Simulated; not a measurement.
# Molecular dynamics of BFH₄O₂

The input (input.yaml):

```yaml
crystal:
  periodic: [false, false, false]
  atoms:
    - { symbol: B, position_ang: [0.113732, 0.138678, 0.17324] }
    - { symbol: O, position_ang: [-0.12228, -0.116787, 1.67768] }
    - { symbol: H, position_ang: [-1.071691, -0.2421, 1.830026] }
    - { symbol: O, position_ang: [1.223115, -0.511658, -0.290323] }
    - { symbol: H, position_ang: [1.241008, -0.576462, -1.250703] }
    - { symbol: F, position_ang: [-1.051238, 0.095465, -0.523532] }
    - { symbol: H, position_ang: [0.366719, 1.507409, 0.439375] }
    - { symbol: H, position_ang: [0.111236, 1.034355, 1.364937] }
basis:
  gaussian: { orbitals: def2-SVP }
hamiltonian:
  xc: cam_b3lyp
  dispersion: d4
md:
  timestep: 0.5
  n_steps: 200
  ensemble: nve
  temperature: 300.0
  initial_velocities: maxwell_boltzmann
  seed: 4132
```

Launched with:

```bash
$ dft run input.yaml --threads 2 --pin off --max-ram 3072MiB --backend cpu --events-out ev --progress --plain --runs-dir out
```

It starts at the highest image of a converged band. Of that band: Neighbouring images differ by up to 2.1 eV, so the band resolves the path poorly. A vibrational analysis at the climbing image gives one clearly imaginary mode, 1470i cm⁻¹: a first-order saddle point.

Output, in part (step lines, the closing report, with atoms numbered from 0):

```
md step     0: t =     0.00 fs  T =   300.0 K  F+E_penalty+E_count = -7546.11578435 eV  E_kin = 0.232668 eV  conserved = -7545.88311635 eV  (26 SCF iters)
[... lines left out ...]
Total energy: -7547.27387678 eV, -277.3571992458 hartree
Atom 0 at    -0.024959    -0.246071     0.354526 Å, force    -0.808010    -4.752161     2.741190 eV/Å
Atom 1 at    -0.310570    -0.953132     1.576389 Å, force     0.856874     1.892393    -1.894634 eV/Å
Atom 2 at    -0.767106    -0.368105     2.169675 Å, force    -0.728563     0.168679     0.698508 eV/Å
Atom 3 at     1.185913    -0.521644    -0.136172 Å, force     0.164790     2.711618    -2.347950 eV/Å
Atom 4 at     1.154436     0.029492    -0.985122 Å, force     0.848201    -1.407152     1.094208 eV/Å
Atom 5 at    -1.034838     0.094577    -0.416591 Å, force    -0.333289     1.386604    -0.291336 eV/Å
Atom 6 at     2.346336     9.575405    -1.582778 Å, force    -0.603627    -0.905248     0.807465 eV/Å
Atom 7 at     2.670862    10.062268    -2.016849 Å, force     0.603623     0.905267    -0.807452 eV/Å
Dipole moment:    -0.038866     0.529453    -0.094979 e Å
```

The steps, from the saved trajectory:

```
time (fs)  T (K)  potential energy less start (eV)  conserved less start (meV/atom)
        0    300                             0.000                             0.00
        3    287                             0.011                             0.12
        6    435                            -0.103                             0.18
        9   1003                            -0.545                             0.05
       12   1834                            -1.190                            -0.01
       15   2433                            -1.655                            -0.07
       18   2444                            -1.663                            -0.06
       21   2357                            -1.595                             0.00
       24   2444                            -1.663                             0.01
       27   2095                            -1.391                             0.13
       30   1832                            -1.188                             0.00
       33   2004                            -1.322                             0.01
       36   2338                            -1.581                             0.05
       39   2348                            -1.588                             0.03
       42   2241                            -1.505                             0.06
       45   2310                            -1.559                            -0.02
       48   2179                            -1.457                            -0.03
       51   1917                            -1.254                             0.03
       54   1835                            -1.189                             0.18
       57   2110                            -1.404                             0.07
       60   2444                            -1.664                            -0.19
       63   2351                            -1.591                            -0.01
       66   2349                            -1.587                             0.18
       69   2555                            -1.750                            -0.14
       72   2110                            -1.404                            -0.04
       75   1686                            -1.074                             0.15
       78   1857                            -1.208                             0.03
       81   2214                            -1.485                            -0.03
       84   2342                            -1.583                             0.06
       87   2322                            -1.567                             0.09
       90   2471                            -1.684                            -0.12
       93   2396                            -1.625                             0.01
       96   2104                            -1.398                             0.16
       99   1878                            -1.224                             0.04
```

All steps were run. The conserved energy stayed within 0.26 meV per atom of its start (net change 0.2 meV per atom), so the integration is sound. The kinetic energy rose, since the run started high on the potential surface and went downhill. It ends in pieces (BFH2O2 + H2), so much of that is their flight and rotation, not heat. A run of 0.1 ps of so small a system gives no equilibrium averages. The orbitals stay closed-shell, which can raise the energy where a bond breaks towards radicals; this wasn't checked here.

Between its relaxed ends the band would form B1–H7, O2–H8 and break B1–O2, H7–H8. These pairs go: B1–H7 1.42 → 10.29 Å, O2–H8 1.22 → 11.96 Å, B1–O2 1.54 → 1.44 Å, H7–H8 1.07 → 0.73 Å. In the last frame they stand as before the step (other bonds may differ from the relaxed reactants and products). It ends as BFH2O2 + H2. Pairs count as bonded within 1.25 times the sum of covalent radii (0.12 Å more for H–H).

Last frame:

```xyz
8
Properties=species:S:1:pos:R:3
B -0.025 -0.246 0.354
O -0.311 -0.953 1.576
H -0.767 -0.368 2.170
O 1.186 -0.522 -0.136
H 1.154 0.029 -0.985
F -1.035 0.095 -0.417
H 2.346 9.575 -1.583
H 2.671 10.062 -2.017
```

Time of the run: 2.2 min on 2 threads of Intel(R) Xeon(R) 6975P-C (Granite Rapids), with other jobs on the host, peak memory 0.19 GiB.
